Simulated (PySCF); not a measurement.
Isomers of C7H14O2, one GFN2-xTB conformer each. Single-point energies are computed at PBE0/pcSseg-1 (PySCF, gas phase, no added dispersion term), electronic only.

Question: Rank them by PBE0/pcSseg-1 energy, lowest first (kJ/mol).
A. `[CH3:1][O:2][C@H:3]1[CH2:4][CH2:5][C@H:6]([OH:7])[CH2:8][CH2:9]1` with C1–O2–C3–C4 75°, C5–C6–O7–H 54°, O2–C3–C4–C5 61°, C3–C4–C5–C6 59°, C4–C5–C6–O7 63°, C5–C6–C8–C9 57°
B. `[CH3:1][CH:2]([CH3:3])[C@@H:4]([CH3:5])[CH2:6][O:7][CH:8]=[O:9]` with C1–C2–C4–C5 176°, C2–C4–C6–O7 -63°, C4–C6–O7–C8 112°, C6–O7–C8–O9 2°
C. `[CH2:1]=[CH:2][C@:3]([CH3:4])([CH2:5][O:6][CH3:7])[O:8][CH3:9]` with C1–C2–C3–C4 -153°, C2–C3–C5–O6 58°, C3–C5–O6–C7 180°, C2–C3–O8–C9 -69°
D. `[CH3:1][O:2][C:3]([CH3:4])([O:5][CH3:6])[CH:7]1[CH2:8][CH2:9]1` with C1–O2–C3–C4 -56°, O2–C3–O5–C6 61°, O2–C3–C7–C8 47°
E. `[CH3:1][CH2:2][O:3][C:4](=[O:5])[C@@H:6]([CH3:7])[CH2:8][CH3:9]` with C1–C2–O3–C4 -82°, C2–O3–C4–O5 -1°, O3–C4–C6–C7 120°, C4–C6–C8–C9 63°
F. `[OH:1][CH2:2][C@@H:3]1[CH2:4][CH2:5][CH2:6][CH2:7][O:8][CH2:9]1` with H–O1–C2–C3 57°, O1–C2–C3–C4 -176°, C2–C3–C4–C5 169°, C3–C4–C5–C6 88°, C4–C5–C6–C7 -47°, C5–C6–C7–O8 -30°

Answer: E (0.0), B (37.5), A (79.1), F (114.3), D (192.9), C (229.1).

As drawn, the lowest has a C=O bond and a C(=O)–O unit, which the highest lacks; the highest has a C=C bond outside aromatic rings, which the lowest lacks. GFN2-xTB itself gives, in the same order: 0.0, 31.6, 40.9, 64.9, 127.4, 188.0. Both levels put the same isomer lowest; measured from each level's own lowest isomer, the values differ by up to 65.5 kJ/mol (COC(C)(OC)C1CC1: 127.4 against 192.9).

Question: Which frontier levels, dipoles and rotational constants go with these structures?

Answer: 
| SMILES | HOMO (eV, PBE0/pcSseg-1) | LUMO (eV) | dipole (D) | A, B, C (MHz) |
| --- | --- | --- | --- | --- |
| CCOC(=O)[C@@H](C)CC | -7.83 | 0.44 | 1.67 | 2338, 1096, 887.5 |
| CC(C)[C@@H](C)COC=O | -8.25 | 0.21 | 2.02 | 2231, 1194, 907.7 |
| CO[C@H]1CC[C@H](O)CC1 | -7.21 | 1.16 | 2.01 | 3126, 1143, 1021 |
| OC[C@@H]1CCCCOC1 | -7.06 | 1.27 | 1.97 | 3041, 1052, 849.3 |
| COC(C)(OC)C1CC1 | -7.48 | 1.61 | 0.30 | 2011, 1448, 1251 |
| C=C[C@](C)(COC)OC | -7.35 | 0.29 | 0.32 | 2533, 1051, 922.2 |

Question: As an exercise, what shares would exp(−E/RT) give at 2000 K from these electronic energies alone (no entropy, no degeneracies)?

Answer: RT = 16.629 kJ/mol: CCOC(=O)[C@@H](C)CC 89.7 %, CC(C)[C@@H](C)COC=O 9.4 %, CO[C@H]1CC[C@H](O)CC1 0.8 %, OC[C@@H]1CCCCOC1 0.1 %, COC(C)(OC)C1CC1 under 0.1 %, C=C[C@](C)(COC)OC under 0.1 %.

Run times: 6 timed runs behind this (PBE0/pcSseg-1 NMR shielding; inputs of 23 atoms) took 32 s to 2.8 min of wall time each (median 55 s), on one thread of Arm Neoverse V1 (where recorded). Some hosts were shared with other jobs, which can slow a run.
